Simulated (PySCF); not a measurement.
**A survey of ²⁹Si NMR shifts**

Relativity neglected, rapidly exchanging positions averaged, a single conformation, gas phase. Geometry: GFN2-xTB; shieldings: GIAO PBE0/pcSseg-1; PySCF 2.14.

Shieldings were converted by a linear fit to measured shifts: ²⁹Si: δ = 279.94 − 0.822σ (rms 8.9 ppm, 72 shifts, 25.8 ppm with the 6 outliers that the fit left out vs TMS, solution or neat liquid). Occasional misses reach two or three times the rms, and more in compound classes unlike the fitted ones.

Question: Give the ²⁹Si shifts of `N#C[SiH2][SiH2]CCCO`, `CN(C)[SiH2]C=O`, `C[C@@H](C#N)O[SiH2]C[SiH3]`, `C=CCN([SiH3])CC1=CC1`.

Answer: 
```csv
compound,environment,δ (ppm)
[N:1]#[C:2][SiH2:3][SiH2:4][CH2:5][CH2:6][CH2:7][OH:8],"Si4: silicon bonded to C, Si, 2 H",-64.0
[N:1]#[C:2][SiH2:3][SiH2:4][CH2:5][CH2:6][CH2:7][OH:8],"Si3: silicon bonded to C, Si, 2 H",-94.6
CN(C)[SiH2]C=O,"silicon bonded to C, N, 2 H",-46.8
[CH3:1][C@@H:2]([C:3]#[N:4])[O:5][SiH2:6][CH2:7][SiH3:8],"Si6: silicon bonded to C, O, 2 H",-20.9
[CH3:1][C@@H:2]([C:3]#[N:4])[O:5][SiH2:6][CH2:7][SiH3:8],"Si8: silicon bonded to C, 3 H",-69.0
C=CCN([SiH3])CC1=CC1,"silicon bonded to N, 3 H",-47.8
```

Question: Order these by ²⁹Si shift, lowest first.
A. C/C=C(\C#N)C(C)(C)[SiH3]
B. P[Si](P)(Cl)CCl
C. C#C[C@](C)(CC=C)N[SiH3]

Answer: C (-65.0 ppm, silicon bonded to N, 3 H), A (-46.3 ppm, silicon bonded to C, 3 H), B (27.4 ppm, silicon bonded to C, Cl, 2 P).

Timing: 7 timed runs behind this (PBE0/pcSseg-1 NMR shielding; inputs of 12 to 22 atoms) took 17 s to 3.2 min of wall time each (median 65 s), on one thread of various Arm Neoverse and Intel Xeon processors (where recorded). Some hosts were shared with other jobs.
